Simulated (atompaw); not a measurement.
**Pseudopotential generation for potassium (K): PAW (atompaw), PBE, scalar-relativistic.**

atompaw 4.2.0.5 was run on this input:

```
K 19
GGA-PBE scalarrelativistic loggrid 1500 logderivrange -3 5 201
4 4 0 0 0 0
4 0 1
4 1 0
0 0 0
c
c
c
v
c
v
v
2
3.00 2.80 2.85 2.30
y
0.9
n
n
y
0.25
n
custom rrkj gramschmidtortho sinc
3 1 troulliermartins
3.00
3.00
1.50
3.00
3.00
PWSCFOUT
UPFDX 0.0125d0 UPFXMIN -7.d0 UPFZMESH 19.d0
END
```

Command:

```bash
atompaw < K.input > K.log
```

Output (summary file):

```
[... start of the log left out ...]
 Total energy
   Total                    :    -1204.17354431451781
   Valence                  :      -91.37560349742374

 PAW parameters:
       lmax =            2
         rc =    3.0079984060674043
        irc =         1095
   rc_shape =    2.8192280564201262
    rc_vloc =    2.8652800912396783
    rc_core =    2.3023308941319285
   Vloc: Norm-conserving Troullier-Martins with l= 3;e=   1.0000E+00
   Projector type: RRKJ pseudization + Gram-Schmidt ortho.
   Sinc^2 compensation charge shape zeroed at   2.8192E+00

 Number of basis functions     5
 No.   n  nodes  l      Energy         Cp coeff         Occ
  1    4    3    0   -0.1704459E+00  0.1000000E+01  0.1000000E+01
  2  999    4    0    0.9000000E+00  0.1362781E+00  0.0000000E+00
  3    3    1    1   -0.1382771E+01  0.1000000E+01  0.6000000E+01
  4    4    2    1   -0.5913518E-01  0.8540366E+00  0.0000000E+00
  5  999    0    2    0.2500000E+00  0.1000000E+01  0.0000000E+00

 Eigenvalues of overlap operator (in the basis of projectors):
    1       -6.42529409E+00
    2       -3.36657859E+00
    3        1.98513450E+00
    4        4.53633673E+00
    5        5.68309969E+01

The overlap operator has at least one negative eigenvalue!
It might be not positive definite...
Program is stopping.
This probably means that your projectors are too similar
or that your PAW basis is incomplete.
Advice: try to change your input parameters (f.i. : reference energies).
```

The run stopped because the overlap operator built from these waves and projectors is not positive definite.

The run took about 4.4 s on one core of a shared server CPU.
